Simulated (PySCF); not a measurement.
C₄H₂F₄O₂.
Numbering: `[O:1]=[C:2]([C:3]([F:4])([F:5])[F:6])[C@@:7]1([F:8])[CH2:9][O:10]1` (hydrogens: H11, H12 on C9)

Structure optimised with GFN2-xTB, isolated species.

Give the optimised bond lengths and angles.

```tsv
bond	length (Å)	order
O1=C2	1.193	double
C2–C3	1.559	single
C3–F4	1.338	single
C3–F5, C3–F6	1.331	single
C2–C7	1.497	single
C7–F8	1.353	single
C7–C9	1.478	single
C9–O10	1.399	single
C7–O10	1.368	single
C9–H11	1.084	single
C9–H12	1.083	single
```

Bonds in one row agree within 0.01 Å and their mean is given. Orders are formal, as drawn. A selection of angles:
```tsv
angle	degrees
O1–C2–C3	121.6
O1–C2–C7	124.1
C3–C2–C7	114.3
C2–C3–F4	110.6
F4–C3–F5	107.6
C2–C7–F8	114.5
C2–C7–C9	120.8
C2–C7–O10	118.6
F8–C7–C9	117.3
F8–C7–O10	115.6
C9–C7–O10	58.7
C7–C9–O10	56.7
C7–O10–C9	64.6
```

Torsions: O1–C2–C3–F4 119° (anticlinal); O1–C2–C7–F8 178° (antiperiplanar); C2–C7–C9–O10 107° (anticlinal); C2–C7–O10–C9 -111° (anticlinal).

The 3 C–O bonds span 1.193 Å (O1=C2, drawn double) to 1.399 Å (C9–O10, drawn single), a spread of 0.206 Å. Of the pairs four or more bonds apart, F4···F8 is among the closest relative to their van der Waals radii: 2.72 Å, 93 % of the sum of Bondi's values. The 3-membered ring C7–C9–O10 has internal angles of 56.7° to 64.6°. The 4 C–F bonds span 1.329 Å (C3–F5, drawn single) to 1.353 Å (C7–F8, drawn single), a spread of 0.024 Å. The 3 C–C bonds span 1.478 Å (C7–C9, drawn single) to 1.559 Å (C2–C3, drawn single), a spread of 0.081 Å.

Point group: C1 (no symmetry element, even within 0.4 Å). No frequency check. The numbers are those of one conformer.

The numbers are calculated, not measured.

Timing: the PBE0/pcSseg-1 NMR shielding run behind this (12 atoms in its input) took 37 s on one thread (processor not recorded).
